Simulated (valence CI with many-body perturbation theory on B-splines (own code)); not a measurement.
E1 line list for Hs94+

Method: configuration interaction combined with many-body perturbation theory (CI+MBPT): four valence electrons over a frozen Dirac-Fock core [Ne], a basis of 11 s, 11 p, 10 d, 8 f, 5 g, 2 h functions for each j, with the one-electron correlation potential Σ1, the two-electron term Σ2, the three-electron term Σ3, Breit, model QED; selected CI, second order for the rest, scaled by the run's own slope (own B-spline code, finite nucleus).

The last digits are not significant, and no measured levels were compared; by estimate large intervals hold to a few tenths of a per cent, small ones and those within an open d or f shell to about a per cent. Among the levels kept, up to 690 cm⁻¹ of a level comes from second order outside the variational space, and about a tenth of that is noise between levels of different J, which matters for small intervals.

Lines 51 to 100 of 522 in falling wavelength, among levels below 8727.7 eV, chosen from the strongest by gf and those to the six lowest levels. Wavelengths and rates use the calculated energies. Electric multipoles are in the length gauge, E1 and E2 with the static RPA response of the core. Weak lines are less certain than strong ones. Lines between different terms over intervals too small for the method are left out, as are lines whose strength nearly cancels. The highest levels of a list are the least certain.

Levels are named by their leading jj configuration (3d3/2^4 stands for four electrons in 3d with j = 3/2), which in mixed levels can hold well under half, so a name can repeat and another be missing. Letters in brackets count levels of one name in rising energy.

```tsv
λ vac (nm)	Upper	Lower	A (s⁻¹)	log gf	Branch %
1.594	(3s 3p1/2 3d3/2 3d5/2) J=3 [d]	(3s 3p1/2 3p3/2 3d3/2) J=2 [f]	8.14e+11	-0.66	0.5
1.572	(3p1/2^2 3d5/2^2) J=4	(3s 3p1/2 3d3/2 3d5/2) J=3 [c]	4.62e+11	-0.81	9.9
1.544	(3s 3p1/2 3d5/2^2) J=3 [b]	(3s 3p1/2 3p3/2 3d5/2) J=2 [d]	1.55e+12	-0.41	20.8
1.525	(3s 3p1/2 3d3/2 3d5/2) J=4 [c]	(3s 3p1/2 3p3/2 3d3/2) J=3 [c]	8.50e+11	-0.57	9.8
1.522	(3s 3p1/2 3d5/2^2) J=4 [a]	(3s 3p1/2 3p3/2 3d5/2) J=3 [b]	3.16e+11	-1.01	5.9
1.520	(3s 3p1/2^2 3d5/2) J=3	(3s^2 3p1/2 3d3/2) J=2	6.40e+10	-1.81	2.7
1.516	(3s 3p1/2 3d5/2^2) J=5	(3s 3p1/2 3p3/2 3d5/2) J=4 [c]	1.37e+12	-0.29	30.7
1.516	(3s 3p1/2 3d5/2^2) J=3 [a]	(3s 3p1/2 3p3/2 3d5/2) J=2 [c]	5.11e+11	-0.91	9.9
1.515	(3s 3p1/2 3d3/2 3d5/2) J=3 [b]	(3s 3p1/2 3p3/2 3d3/2) J=3 [b]	3.79e+11	-1.04	5.4
1.513	(3s 3p1/2 3d5/2^2) J=4 [b]	(3s 3p1/2 3p3/2 3d5/2) J=3 [d]	1.69e+12	-0.28	32.4
1.509	(3s^2 3d5/2^2) J=2	(3s^2 3p3/2 3d5/2) J=1	1.37e+12	-0.63	24.5
1.508	(3s 3p1/2 3d5/2^2) J=3 [b]	(3s 3p1/2 3p3/2 3d5/2) J=3 [d]	8.63e+11	-0.69	11.6
1.508	(3s 3p3/2^2 3d5/2) J=1 [a]	(3s 3p3/2^3) J=2	1.47e+12	-0.82	2.3
1.505	(3s^2 3d5/2^2) J=4	(3s^2 3p3/2 3d5/2) J=3	3.66e+12	0.05	71.4
1.504	(3s 3p3/2^2 3d5/2) J=3 [a]	(3s 3p3/2^3) J=2	8.59e+11	-0.69	1.7
1.503	(3s 3p1/2 3d3/2 3d5/2) J=4 [c]	(3s 3p1/2 3p3/2 3d3/2) J=3 [b]	9.13e+11	-0.56	10.5
1.502	(3s 3p1/2 3d5/2^2) J=3 [b]	(3s 3p1/2 3p3/2 3d5/2) J=2 [c]	1.20e+12	-0.54	16.2
1.502	(3s 3p1/2 3p3/2 3d5/2) J=2 [b]	(3s 3p1/2 3p3/2^2) J=2 [b]	7.23e+11	-0.91	4.0
1.502	(3s 3p1/2 3d3/2 3d5/2) J=1 [b]	(3s 3p1/2 3p3/2 3d3/2) J=1 [c]	9.58e+11	-1.01	18.1
1.497	(3p1/2^2 3d5/2^2) J=2	(3p1/2^2 3p3/2 3d5/2) J=1	8.26e+11	-0.86	15.8
1.494	(3s 3p1/2 3d5/2^2) J=2 [b]	(3s 3p1/2 3p3/2 3d5/2) J=1 [c]	7.66e+11	-0.89	11.4
1.492	(3s 3p1/2 3d5/2^2) J=4 [a]	(3s 3p1/2 3p3/2 3d5/2) J=3 [a]	2.89e+12	-0.06	54.3
1.491	(3p1/2^2 3d3/2 3d5/2) J=4	(3p1/2^2 3p3/2 3d3/2) J=3	1.54e+12	-0.34	55.9
1.490	(3s 3p1/2 3d3/2 3d5/2) J=2 [d]	(3s 3p1/2 3p3/2 3d3/2) J=1 [d]	1.17e+12	-0.71	0.7
1.490	(3s^2 3d3/2 3d5/2) J=3	(3s^2 3p3/2 3d3/2) J=2	2.40e+12	-0.25	1.3
1.490	(3p1/2^2 3d5/2^2) J=4	(3p1/2^2 3p3/2 3d5/2) J=3	1.94e+12	-0.24	41.7
1.489	(3s^2 3p3/2 3d5/2) J=2	(3s^2 3p3/2^2) J=2	1.68e+12	-0.55	81.0
1.489	(3s 3p1/2 3p3/2 3d5/2) J=3 [c]	(3s 3p1/2 3p3/2^2) J=2 [b]	5.36e+11	-0.90	1.0
1.488	(3s 3p1/2 3d5/2^2) J=2 [a]	(3s 3p1/2 3p3/2 3d5/2) J=1 [a]	7.51e+11	-0.90	13.7
1.486	(3s 3p1/2 3d5/2^2) J=5	(3s 3p1/2 3p3/2 3d5/2) J=4 [b]	1.69e+12	-0.21	37.9
1.485	(3s 3p1/2 3d3/2 3d5/2) J=3 [a]	(3s 3p1/2 3p3/2 3d3/2) J=3 [a]	4.07e+11	-1.03	12.3
1.483	(3s 3p1/2 3d3/2 3d5/2) J=3 [b]	(3s 3p1/2 3p3/2 3d3/2) J=2 [c]	1.09e+12	-0.60	15.4
1.482	(3p1/2^2 3d3/2 3d5/2) J=3	(3p1/2^2 3p3/2 3d3/2) J=2	9.90e+11	-0.64	37.9
1.481	(3s 3p3/2^2 3d5/2) J=1 [b]	(3s 3p3/2^3) J=1	2.98e+12	-0.53	1.8
1.478	(3s^2 3p1/2 3d5/2) J=2	(3s^2 3p1/2 3p3/2) J=2	3.18e+11	-1.28	11.5
1.476	(3p1/2^2 3p3/2 3d5/2) J=2	(3s 3p1/2 3p3/2 3d3/2) J=2 [b]	1.11e+12	-0.74	4.7
1.475	(3s 3p1/2 3p3/2 3d5/2) J=3 [b]	(3s 3p1/2 3p3/2^2) J=3	1.76e+12	-0.40	14.3
1.475	(3s 3p1/2^2 3d5/2) J=2	(3s^2 3p1/2 3d3/2) J=2	4.15e+09	-3.17	0.2
1.474	(3s^2 3d5/2^2) J=2	(3s^2 3p3/2 3d5/2) J=3	6.98e+11	-0.94	12.5
1.474	(3s 3p1/2 3d3/2 3d5/2) J=3 [d]	(3s 3p1/2 3p3/2 3d3/2) J=2 [e]	1.30e+12	-0.53	0.8
1.472	(3s 3p1/2 3p3/2 3d5/2) J=2 [a]	(3s 3p1/2 3p3/2^2) J=2 [a]	1.64e+12	-0.57	12.6
1.471	(3s 3p1/2 3d3/2 3d5/2) J=3 [c]	(3s 3p1/2 3p3/2 3d3/2) J=2 [d]	2.44e+12	-0.26	2.0
1.470	(3s^2 3p1/2 3d5/2) J=3	(3s^2 3p1/2 3p3/2) J=2	2.33e+12	-0.28	100.0
1.469	(3s 3p1/2 3d3/2 3d5/2) J=4 [a]	(3s 3p1/2 3p3/2 3d3/2) J=3 [a]	1.07e+12	-0.51	9.7
1.468	(3s 3p1/2^2 3d5/2) J=2	(3s 3p1/2^2 3p3/2) J=1	1.57e+12	-0.60	61.9
1.466	(3s^2 3d3/2 3d5/2) J=2	(3s^2 3p3/2 3d3/2) J=2	9.89e+11	-0.80	0.5
1.466	(3s 3p1/2 3d5/2^2) J=1 [b]	(3s 3p1/2 3p3/2 3d5/2) J=2 [d]	1.71e+12	-0.78	24.2
1.466	(3s 3p1/2 3d5/2^2) J=4 [b]	(3s 3p1/2 3p3/2 3d5/2) J=4 [c]	9.42e+11	-0.56	18.0
1.466	(3p1/2^2 3d3/2 3d5/2) J=2	(3p1/2^2 3p3/2 3d3/2) J=1	1.16e+12	-0.73	42.5
1.463	(3s 3p1/2 3p3/2 3d5/2) J=2 [d]	(3s 3p1/2 3p3/2^2) J=1 [b]	2.92e+12	-0.33	2.5
```

(1) How does gf follow from A for the line at 1.503 nm?

## Answers

(1) gf = 1.4992 × (2J+1)_upper × A / σ², with σ = 6652875 cm⁻¹ and 2J+1 = 9: gf = 0.278.

The calculation behind this took 2.4 min (wall time) on one thread of Arm Neoverse V1. The host was shared, so the time is rough.
